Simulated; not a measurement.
Candidate structures and what became of them. [Ge3H7]+. Multiplicity 1 throughout.

Start A:

```xyz
10

Ge     2.3384     0.5348     0.0789
Ge    -0.0136    -0.0805    -0.4724
Ge    -2.3241    -0.4770     0.3820
H      3.0745    -0.7390     0.3841
H      2.3185     1.4722     1.2562
H      2.8899     1.1999    -1.1483
H     -0.0795    -0.2388    -2.0331
H     -2.2437    -1.5975     1.3790
H     -3.1345    -0.8703    -0.8230
H     -2.8258     0.7965     0.9964
```
Charge +1, spin multiplicity 1.

Calculation: PBE0/def2-TZVP, restricted.

```tsv
	start	first stationary point	final structure	point group; torsions Ge1-Ge2-Ge3-H8, H4-Ge1-Ge2-Ge3 (°)	ΔE (kcal/mol)
A	torsions set: Ge1-Ge2-Ge3-H8 = -60 deg, H4-Ge1-Ge2-Ge3 = 90 deg	minimum	same bonds	C1; -121, 128	0.0
B	torsions set: Ge1-Ge2-Ge3-H8 = 90 deg, H4-Ge1-Ge2-Ge3 = 180 deg	very flat minimum	same bonds	C2; 127, 124	0.0
C	torsions set: Ge1-Ge2-Ge3-H8 = 120 deg, H4-Ge1-Ge2-Ge3 = 120 deg	minimum	same bonds	C2v; 122, 121	0.0
D	torsions set: Ge1-Ge2-Ge3-H8 = 180 deg, H4-Ge1-Ge2-Ge3 = 0 deg	very flat minimum	same bonds	Cs; -120, -3	0.0
E	torsions set: Ge1-Ge2-Ge3-H8 = 0 deg, H4-Ge1-Ge2-Ge3 = 60 deg	minimum	same bonds	C2; 8, 10	0.0
```

ΔE is the electronic energy of the final structure above the lowest one found. The GeH3 groups turn almost freely, and all five runs end near the same conformer, with one H of each GeH3 close to the Ge–Ge–Ge plane; the differing point groups reflect where each relaxation stopped on this flat surface. Bonds are judged by distance (1.2 times the sum of covalent radii, 1.32 for bridging hydrogen, 1.5 where pieces are held stiffly; atoms across a flat four-ring of two O, N, S or halogen bridges, and doubly bridged s-block atoms, are not joined). A few starts can't show that the lowest structure is among them.
